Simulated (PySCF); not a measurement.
Q: What does the PBE0-D3(BJ)/def2-SVP structure of Al(SMe2)F3 (`C[S](C)->[Al]([F])([F])[F]`) look like in three dimensions?

A: 
```xyz
13
C2H6AlF3S angstrom
Al     0.4643    0.7045   -1.6924
S      0.4340    0.6505    0.7026
C      0.9827   -1.0661    0.8659
C     -1.3612    0.4679    0.8451
H      0.4658   -1.6818    0.1177
H      0.7957   -1.4178    1.8889
H      2.0623   -1.0668    0.6636
H     -1.7091   -0.2651    0.1046
H     -1.6220    0.1681    1.8685
H     -1.7910    1.4534    0.6217
F      2.0882    0.6530   -2.0489
F     -0.4093    2.0855   -2.0093
F     -0.3698   -0.7376   -1.9056
```

Orientation and origin are arbitrary. Atoms count from 1 in this order. S2 (sulfur bonded to Al and 2 C) is pyramidal (angles 101.4°, 96.2° and 95.4°, sum 293.0°, 0.96 Å off the plane of its three neighbours). Of the pairs four or more bonds apart, H5···F13 is among the closest relative to their van der Waals radii: 2.38 Å, 89 % of the sum of Bondi's values. Al1 (aluminium bonded to 3 F and S) has angles from 95.8° to 119.8°.

Bonds between heavy atoms (Å): Al1–S2 2.396, Al1–F11 1.663, Al1–F12 1.665, Al1–F13 1.680, S2–C3 1.810, S2–C4 1.810.

Level of theory: PySCF 2.14.0, PBE0-D3(BJ)/def2-SVP geometry optimisation, gas phase.

Point group: near Cs, missed by 0.16 Å at most; the miss may be what the optimiser left on a soft mode. Whether it is a minimum is left open (no frequencies).

The PBE0-D3(BJ)/def2-SVP geometry optimisation behind this (13 atoms in its input) needed 79 s (wall time) on one thread of Intel Xeon at 2.7 GHz, with a peak memory of 0.57 GiB. The host was shared, so the time is rough.
